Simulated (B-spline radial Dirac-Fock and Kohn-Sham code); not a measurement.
Pa⁵⁺: non-radiative channels of the L2 vacancy

System: Pa⁵⁺, configuration [Xe] 4f14 5d10 6s2 6p6, inside a Watson sphere of charge -5 and radius 3 Å (a model of the Madelung potential; inside it an electron's potential energy is raised by 24.0 eV).

The run's input, task.json:

```json
{"items": [{
  "Z": 91,
  "q": 5,
  "cfg": [[1, 0, 2], [2, 0, 2], [2, 1, 6], [3, 0, 2], [3, 1, 6], [3, 2, 10], [4, 0, 2], [4, 1, 6], [4, 2, 10], [4, 3, 14], [5, 0, 2], [5, 1, 6], [5, 2, 10], [6, 0, 2], [6, 1, 6]],
  "A": 231,
  "rrms": 5.6995,
  "watson": [-5, 3.0],
  "do": ["binding", "quiet", "decay"],
  "holes": ["K", "L1", "L2", "L3", "M1", "M2", "M3", "M4", "M5", "N1", "N2", "N3", "N4", "N5", "N6", "N7"]
}]}
```

Run with: `python xray_run.py task.json out`

Calculated with a B-spline atomic structure program, using independent-particle radiative and Coulomb Auger rates from relativistic LDA hole-state orbitals, with Dirac-Fock energies. Kinetic energies are configuration averages from the vacuum level; the two-hole energies are estimated from single-hole states.

```
transition  kinetic energy (eV)  width (meV)  share (%)
   L2-L3N2               2250.8          244        6.2
   L2-L3N4               2733.7          275        7.0
   L2-M1M2               9802.2          137        3.5
   L2-M2M2              10141.7          134        3.4
   L2-M2M3              10987.4          338        8.6
   L2-M2M4              11558.2          155        3.9
   L2-M2M5              11715.6          230        5.8
   L2-M3M4              12385.2          186        4.7
   L2-M4M4              12945.1          136        3.4
   L2-M4M5              13112.1          553       14.0
```

The listed channels hold 60 % of the non-radiative rate. Summed by principal shells, of 3.96 eV in all: LMM 49.3 %, LMN 21.3 %, LLN 17.6 %, LMO 4.2 %, LLO 3.5 %, LNN 2.2 %.
